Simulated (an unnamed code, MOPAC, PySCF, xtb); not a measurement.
Two conformers of C2H5BO (SMILES C=CBO), B3LYP-D3(BJ)/def2-TZVP minima.
Conformer 1 (charge 0, multiplicity 1):
```xyz
9

C      1.61704    -0.07311    -0.01827
C      0.38375    -0.41675    -0.39930
B     -0.86813     0.24696     0.21480
O     -2.09899    -0.14551    -0.21323
H      1.77672     0.68771     0.73890
H      2.50975    -0.52618    -0.43591
H      0.27163    -1.18467    -1.16187
H     -0.76702     1.09615     1.05673
H     -2.82476     0.31540     0.21816
```
Conformer 2 (charge 0, multiplicity 1, Z-matrix in Å and degrees):
```
C
C 1 1.3356
H 2 1.0845 1 121.01
H 2 1.0848 3 116.41 1 -180.00
H 1 1.0871 2 117.92 3 -179.99
B 1 1.5521 5 118.96 2 -179.98
O 6 1.3621 1 118.80 5 -179.96
H 7 0.9612 6 113.62 1 -179.99
H 6 1.1993 7 119.26 8 0.01
```

```
level                                         electronic energy of conformer 2 less that of conformer 1 (kcal/mol)  minus MP2/CBS(cc-pVTZ, cc-pVQZ) + ΔCCSD(T)/cc-pVTZ  cost
--------------------------------------------  --------------------------------------------------------------------  --------------------------------------------------  ----
GFN-FF                                                                                                       -0.74                                               -2.16     -
AM1                                                                                                           0.61                                               -0.80     -
PM3                                                                                                           1.16                                               -0.25     -
PM6                                                                                                           0.40                                               -1.02     -
PM7                                                                                                          -0.04                                               -1.45     -
GFN2-xTB                                                                                                      0.43                                               -0.99     -
HF/3-21G                                                                                                      0.89                                               -0.52     -
HF/6-31G*                                                                                                     1.27                                               -0.15     -
HF/cc-pVDZ                                                                                                    1.46                                                0.05     -
HF/cc-pVTZ                                                                                                    1.60                                                0.18     -
HF/cc-pVQZ                                                                                                    1.64                                                0.22     -
PBE-D3(BJ)/def2-TZVPP                                                                                         1.73                                                0.31    ×1
PBE-D4/def2-TZVPP                                                                                             1.68                                                0.26    ×1
BLYP/def2-TZVPP                                                                                               1.80                                                0.38  ×0.9
revPBE-D3(BJ)/def2-TZVPP                                                                                      1.72                                                0.30  ×0.9
revPBE-D4/def2-TZVPP                                                                                          1.50                                                0.09  ×0.9
r2SCAN/def2-TZVPP                                                                                             1.62                                                0.20    ×1
r2SCAN-D4/def2-TZVPP                                                                                          1.60                                                0.18    ×1
B3LYP/3-21G                                                                                                   1.21                                               -0.21     -
B3LYP-D3(BJ)/def2-TZVPP                                                                                       1.61                                                0.19    ×1
B3LYP-D4/def2-TZVPP                                                                                           1.53                                                0.11    ×1
PBE0/def2-TZVPP                                                                                               1.68                                                0.27    ×1
PBE0-D3(BJ)/def2-TZVPP                                                                                        1.64                                                0.22    ×1
BHLYP-D3(BJ)/def2-TZVPP                                                                                       1.54                                                0.12    ×1
BHLYP-D4/def2-TZVPP                                                                                           1.50                                                0.08    ×1
M06-2X/6-31G*                                                                                                 1.09                                               -0.33     -
M06-2X/def2-TZVPP                                                                                             1.38                                               -0.03     -
CAM-B3LYP/def2-TZVPP                                                                                          1.58                                                0.16    ×2
CAM-B3LYP-D3(BJ)/def2-TZVPP                                                                                   1.53                                                0.11    ×2
B2PLYP/def2-TZVPP                                                                                             1.63                                                0.21    ×2
B2PLYP-D4/def2-TZVPP                                                                                          1.56                                                0.14    ×2
MP2/6-31G*                                                                                                    1.35                                               -0.07     -
MP2/cc-pVTZ                                                                                                   1.56                                                0.14     -
MP2/CBS(cc-pVTZ, cc-pVQZ)                                                                                     1.51                                                0.09     -
SCS-MP2/cc-pVDZ                                                                                               1.46                                                0.05     -
SCS-MP2/cc-pVTZ                                                                                               1.52                                                0.10     -
SCS-MP2/cc-pVQZ                                                                                               1.51                                                0.09     -
CCSD/cc-pVTZ                                                                                                  1.48                                                0.06     -
CCSD(T)/cc-pVDZ                                                                                               1.40                                               -0.02    ×2
MP2/CBS(cc-pVTZ, cc-pVQZ) + ΔCCSD(T)/cc-pVTZ                                                                  1.42                                                0.00   ×70
```

 The comparison column counts from a level with limits of its own.

The rows run from -0.74 (GFN-FF) to 1.80 kcal/mol (BLYP/def2-TZVPP). The dispersion term adds -0.02 in r2SCAN-D4, -0.05 in PBE0-D3(BJ), -0.04 in CAM-B3LYP-D3(BJ). The 6 functionals in def2-TZVPP without D3 or D4 span 0.42, from M06-2X to BLYP.

No zero-point or thermal terms.

Cores are frozen in the correlated methods. CBS: X⁻³ extrapolation of the correlation energy, Hartree–Fock from the larger set. Rows in 3-21G, 6-31G* carry no dispersion term and start afresh at each structure (6-31G* with six Cartesian d functions). MP2/6-31G* freezes PySCF's default core. The state reached by AM1, PM3, PM6, PM7 isn't checked; PM7 holds dispersion and hydrogen-bond terms.

Codes used: unnamed code; MOPAC for AM1, PM3, PM6, PM7 (differences of heats of formation); PySCF for 3-21G rows, 6-31G* rows, M06-2X, the dispersion terms; xtb for the GFN methods. Each number belongs to the level named beside it.

Costs are rough ratios of core time to PBE/def2-TZVPP (about 3 s over the structures, on one shared machine); a dash marks a level with no comparable run of its own.
